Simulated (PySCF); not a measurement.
Electric field gradients of SMILES [NH3]->[Mo](<-[NH3])(<-[C-]#[O+])(<-[C-]#[O+])(<-[C-]#[O+])<-[C-]#[O+], C₄H₆MoN₂O₄

Geometry:
```
atom   x (Å)   y (Å)   z (Å)
 Mo1  -0.303   0.001  -0.304
  N2  -0.207  -0.003   2.033
  H3  -1.121  -0.326   2.350
  H4  -0.069   0.917   2.447
  H5   0.479  -0.630   2.453
  C6  -0.302  -0.007  -2.257
  O7  -0.299  -0.011  -3.416
  N8   2.031  -0.005  -0.170
  H9   2.369   0.417  -1.034
 H10   2.437  -0.939  -0.130
 H11   2.442   0.534   0.591
 C12  -2.255   0.018  -0.339
 O13  -3.414   0.027  -0.358
 C14  -0.375   2.026  -0.398
 O15  -0.490   3.166  -0.518
 C16  -0.410  -2.024  -0.385
 O17  -0.540  -3.162  -0.505
```

Calculated values (PySCF integrals, density fitting): field gradients with picture change, PBE0/pcSseg-1 (x2c-TZVPall-2c with s functions decontracted on Mo), spin–orbit X2C-1e with SNSO screening, gas phase, finite nuclei, structure from PBE0-D3(BJ)/def2-SVP.

Quadrupole moments (barn): 95Mo -0.022, 17O -0.02558, 14N 0.02044. Density functionals give field gradients at transition metals only roughly, most of all for d10 centres.

(1) Give Vzz, the asymmetry η and eQq/h.

(2) What do the heavy atoms' gradients become without picture change?

Results:

(1) 
```tsv
nucleus	atoms	Vzz (au)	η	eQq/h (MHz)
95Mo	Mo1	-1.067	0.02	5.52
17O	O7/O13	0.066	0.54	-0.40
17O	O15/O17	-0.193	0.17	1.16
14N	N2/N8	-0.703	0.07	-3.38
```

(2) 
| atoms | with picture change | without |
| --- | --- | --- |
| Mo1 | -1.067 | -1.127 |

Vzz in au. Without picture change the untransformed operator acts on decoupled orbitals, whose amplitude near the nucleus is too large.

Run time: the PySCF run behind this (17 atoms in its input) took 12 min of wall time on one thread of Arm Neoverse V1, with a peak memory of 2.1 GiB. The host was shared, so the time is rough.
